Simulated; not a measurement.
Numerical settings for neutral roentgenium, [Rn] 5f14 6d10 7s1. Calculated with a radial shooting solver on a logarithmic mesh with Libxc functionals: scalar-relativistic Kohn-Sham, SCAN, spin-polarised, spherical densities, finite nucleus; open shells are filled with parallel spins first (spin-orbit coupling, left out, can overturn this in heavy ions); meta-GGA in the generalised Kohn-Sham scheme; Fermi nuclear charge, rms radius 6.05 fm (estimated from 0.836 A^(1/3) + 0.57 fm). The defaults (mesh step 0.008 in ln r, mesh end at 40 bohr or more with all orbitals vanishing there, Anderson mixing 0.5 over 9 steps, residual threshold near 1e-9 with the energy settled to 1e-9 hartree or 1e-11 of itself, here a cap of 82 iterations) give E = -45788.039 hartree and 6d at -6.485 eV in 12 iterations. Run on one thread of a shared host, so times are rough (Arm Neoverse V1): 0.35 s of CPU time, 0.35 s wall, 12 iterations on 2440 mesh points. One setting is changed at a time: mesh step in ln r 0.12; mesh step in ln r 0.05; mesh step in ln r 0.2; mesh end (bohr) 5; mesh end (bohr) 2; residual threshold 1e-05; residual threshold 0.001; mixing 0.2; linear mixing, mixing 0.2; linear mixing, mixing 1; mixing history 20; iteration cap 3. Which runs fail to converge, and which converge to a wrong energy?

Answer. Not converged within the cap: mesh step in ln r 0.12; mesh step in ln r 0.2; linear mixing, mixing 1; iteration cap 3. Settled on a wrong energy, with an occupied level pushed above zero by the early mesh end: mesh end (bohr) 2 (+19.5 hartree). Apart from these: settings that end as converged yet miss the energy by more than 1 mhartree: mesh step in ln r 0.05 (+0.0237 hartree); mesh end (bohr) 5 (+0.0736 hartree).
